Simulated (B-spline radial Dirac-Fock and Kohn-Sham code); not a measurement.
## Scattering functions of Bh⁶¹⁺

System: bohrium as Bh⁶¹⁺ in the configuration [Kr] 4d10 (predicted ground configuration).

Input of the calculation (task.json; shells as n, l, electrons):

```json
{"items": [{
  "Z": 107,
  "q": 61,
  "cfg": [[1, 0, 2], [2, 0, 2], [2, 1, 6], [3, 0, 2], [3, 1, 6], [3, 2, 10], [4, 0, 2], [4, 1, 6], [4, 2, 10]],
  "A": 270,
  "rrms": 5.9733,
  "do": ["scatter"],
  "s": [0.0, 0.1, 0.12, 0.15, 0.18, 0.22, 0.27, 0.33, 0.4, 0.49, 0.59, 0.72, 0.88, 1.08, 1.31, 1.6, 1.95, 2.38, 2.91, 3.55, 4.33, 5.28, 6.44],
  "pz": [0, 0.1, 0.2, 0.3, 0.4, 0.5, 0.6, 0.8, 1.0, 1.2, 1.4, 1.6, 1.8, 2.0, 2.5, 3.0, 4.0, 5.0, 7.0, 10.0, 15.0, 20.0, 30.0, 40.0, 60.0, 100.0],
  "hv_scatter": [5000, 8047.8, 17479.3, 30000, 50000, 100000, 200000, 500000]
}]}
```

Launch: `python xray_run.py task.json out`

Level of theory: Dirac-Fock orbitals of the configuration average with a finite nucleus; a radial finite-basis atomic code. f₀ is the Fourier transform of the spherical electron density, S the Waller-Hartree incoherent function, and s = sin θ/λ.

```
s (Å⁻¹)      f₀       S
      0  46.000   0.000
    0.1  45.881   0.098
   0.12  45.829   0.142
   0.15  45.733   0.221
   0.18  45.617   0.317
   0.22  45.429   0.470
   0.27  45.145   0.703
   0.33  44.732   1.037
    0.4  44.155   1.498
   0.49  43.275   2.191
   0.59  42.133   3.070
   0.72  40.428   4.341
   0.88  38.072   6.026
   1.08  34.897   8.190
   1.31  31.189  10.619
    1.6  26.823  13.484
   1.95  22.442  16.652
   2.38  18.575  20.186
   2.91  15.575  23.939
   3.55  13.188  27.451
   4.33  10.734  30.541
   5.28   8.167  33.335
   6.44   6.133  35.960
```

f₀ starts at the number of electrons, 46, and has fallen to half at s ≈ 1.91 Å⁻¹. The sum of ⟨r²⟩ over the electrons is 1.615 bohr².
